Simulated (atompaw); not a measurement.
Logarithmic derivatives: O, PAW (atompaw)

```json
{
  "Element": "O",
  "Generator": "atompaw 4.2.0.5",
  "Type": "PAW",
  "Functional": "PBE",
  "Relativity": "scalar-relativistic",
  "Frozen core": "[He]",
  "Valence charge": "6",
  "Reference configuration": "2s2 2p4",
  "Partial waves": "2s (bound): rc 1.00 bohr; 2s channel at 3.2 Ry: rc 1.80 bohr; 2p (bound): rc 1.80 bohr; 2p channel at 0.7 Ry: rc 1.80 bohr",
  "Local potential": "troulliermartins scheme with l = 2 at -0.5 Ry, radius 1.60 bohr",
  "Core correction": "smooth core density matched at 1.45 bohr",
  "Augmentation charge": "sinc compensation charge, radius 1.50 bohr; PAW radius 1.80 bohr; waves and projectors: modrrkj vanderbiltortho"
}
```

The phase is arctan(r·u′/u) with u = r·R(r), unwrapped; energies in Ry, scanned from -4 to 5 Ry. A pole is an energy at which the radial function vanishes at the test radius. The pseudo phase is shifted by a multiple of π to meet the all-electron one at the reference energy, and phase errors are pseudo minus all-electron; the curves can meet again beyond the range given. Levels narrower than the energy grid can be missing from the lists of poles.

```csv
channel,radius (bohr),reference energy (Ry),"poles, all-electron","poles, pseudo",unbroken range about the reference energy with phases within 0.05 rad,phase error 1 Ry above the reference energy (rad)
s,1.80,-1.76,-0.98,-0.99,below 3.0,-0.005
p,1.80,-0.66,0.15,-0.21,-0.7 to -0.6,-0.163
```

Phases in the s channel:

```csv
E (Ry),all-electron,pseudo
-4.00,1.203,1.203
-3.52,1.140,1.141
-3.04,1.024,1.026
-2.56,0.728,0.734
-2.08,-0.343,-0.332
-1.60,-1.270,-1.273
-1.12,-1.529,-1.534
-0.64,-1.644,-1.649
-0.16,-1.716,-1.722
0.32,-1.774,-1.780
0.80,-1.828,-1.836
1.28,-1.886,-1.897
1.76,-1.956,-1.971
2.24,-2.049,-2.070
2.72,-2.183,-2.217
3.20,-2.396,-2.457
3.68,-2.754,-2.858
4.16,-3.275,-3.403
4.64,-3.765,-3.862
```

Run time: the atompaw run behind this took 1.1 s on one thread (processor not recorded).
